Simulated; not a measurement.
Cost against result

Saddle point of CH7AlClN, closed shell (CH₅AlClN ([CH3][Al]([NH2])[Cl]) + H₂ → CH₄AlCl ([CH3][AlH][Cl]) + NH₃ (still joined by a long Al–N bond); bonds formed: Al1–H6, N2–H5; bonds broken: H5–H6; bonds weakened to dative contacts: Al1–N2), PBE0-D4/def2-TZVP structure:

```xyz
11
angstrom
Al -0.3500 0.3182 0.3427
N 1.4964 0.1859 0.7062
C -1.0068 -0.2200 -1.3985
Cl -1.2328 1.8851 1.4547
H 0.6777 -0.7697 1.3225
H -0.2672 -1.0977 1.4600
H 2.1701 -0.1480 0.0307
H 1.9428 0.8197 1.3552
H -2.0747 -0.4527 -1.3682
H -0.8709 0.5832 -2.1299
H -0.4847 -1.1043 -1.7754
```

Barriers are electronic and count from the start structure reached by relaxing down the imaginary mode.

Computed with an electronic-structure code (basis: as named in each row); correlated methods freeze the cores. B3LYP uses VWN-RPA correlation. Extrapolation: Hartree–Fock as exp(−7.88 √X), correlation as X^−2.97.

Times are rough, for one single point on 4 threads of a shared host (Arm Neoverse V1).

The estimate by CCSD(T) at an estimated basis limit (MP2 extrapolated from triple and quadruple zeta, plus CCSD(T) − MP2 in triple zeta) is 22.37 kcal/mol.

```
      method       basis  time (s)  barrier (kcal/mol)  method less estimate
          HF      STO-3G   under 1               39.06                 16.69
      PBE-D4      STO-3G   under 1               15.47                 -6.90
       SPW92    def2-SVP   under 1                6.16                -16.21
    B3LYP-D4       6-31G   under 1               24.05                  1.68
      PBE-D4    def2-SVP   under 1               12.60                 -9.77
     PBE0-D4    def2-SVP         1               14.66                 -7.71
       SPW92  def2-TZVPP         1                9.56                -12.82
     BLYP-D4  def2-TZVPP         2               19.90                 -2.47
      PBE-D4  def2-TZVPP         2               15.95                 -6.43
    B3LYP-D4  def2-TZVPP         2               20.81                 -1.56
    BHLYP-D4  def2-TZVPP         3               23.08                  0.71
     CCSD(T)    def2-SVP         3               20.05                 -2.32
     PBE0-D4  def2-TZVPP         3               17.65                 -4.72
CAM-B3LYP-D4  def2-TZVPP         3               20.93                 -1.44
     wB97M-V    def2-SVP         4               17.38                 -5.00
   r2SCAN-D4  def2-TZVPP         4               17.30                 -5.07
  r2SCAN0-D4  def2-TZVPP         4               18.81                 -3.57
  RPA on PBE  def2-TZVPP         5               22.09                 -0.28
      B2PLYP  def2-TZVPP         6               21.78                 -0.59
    PBE-QIDH  def2-TZVPP         6               19.92                 -2.45
     wB97X-V  def2-TZVPP         8               21.26                 -1.12
     wB97M-V  def2-TZVPP         8               21.77                 -0.60
      B97M-V  def2-TZVPP         9               18.23                 -4.14
         MP2  def2-QZVPP        18               22.28                 -0.09
     CCSD(T)  def2-TZVPP       100               22.26                 -0.11
```

All methods are single points on the PBE0-D4 structures.

The T1 diagnostic stays at or below 0.010.

Labels in which every atom is bracketed show which atoms are joined, not bond orders.
